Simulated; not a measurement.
The same path of CH3ClOSi (7 atoms, charge 0, multiplicity 1) was run twice with different band settings. Lost on the way: C1–H6. Made: O3–H6.

All numbers below come from an electronic-structure code, UKS PBE0-D4/def2-SVP.

Relaxed end points:

```xyz
7
Properties=species:S:1:pos:R:3
C -0.099 0.847 -0.168
Si 0.254 -0.905 0.314
O 1.303 -1.405 1.303
Cl -1.003 -2.168 -0.696
H -0.922 0.920 -0.891
H -0.346 1.423 0.737
H 0.814 1.288 -0.599
```

```xyz
7
Properties=species:S:1:pos:R:3
C -0.259 0.888 -0.817
Si -0.082 -0.527 0.089
O 0.717 -0.759 1.506
Cl -0.865 -2.332 -0.417
H -0.832 0.876 -1.746
H 1.137 0.016 1.895
H 0.184 1.838 -0.509
```

Common settings: spring 5.0 eV/Å²; optimiser quadratic models (default); start path through a guess of the saddle point; force threshold 0.05 eV/Å; iteration limit 60; end points relaxed.

| run | movable images | climbing image |
| --- | --- | --- |
| 1 | 7 | yes |
| 2 | 2 | no |

What does each run give, and how far can it be trusted?

Run 1: converged after 14 iterations, highest image 2.605 eV above the first end. A structure lower than the first end lies on the path between it and the top, so the climb from that side starts below the end, which may itself be a saddle point or a shallow side well. Neighbouring images differ by up to 1.7 eV, so the band resolves the path poorly. A vibrational analysis at the climbing image gives one clearly imaginary mode, 1736i cm⁻¹: a first-order saddle point.
Run 2: converged after 9 iterations, highest image 1.338 eV above the first end. Neighbouring images differ by up to 1.3 eV, so the band resolves the path poorly. No image climbed, so the highest image needn't sit at the top of the path. A band with more images between the same ends climbed to 2.60 eV, so this one has probably stepped over the top. So few images can step over the top or miss a turn of the path.
The orbitals stay closed-shell, which can raise the energy where a bond breaks towards radicals; this wasn't checked here.

Wall-clock times: PBE0-D4/def2-SVP relaxation (2 runs, 7 atoms), 11 to 33 s each; PBE0-D4/def2-SVP vibrational analysis, 57 s; PBE0-D4/def2-SVP path search (2 runs, 7 atoms), 49 s to 4 min each. They ran on 2 threads of Arm Neoverse V1. Launch command: `dft run input.yaml --threads 2 --pin off --max-ram 3072MiB --backend cpu --events-out ev --progress --plain --runs-dir out`. The times give a sense of scale, and aren't a controlled comparison. The hosts were shared, so the times are rough. The program was a development build.
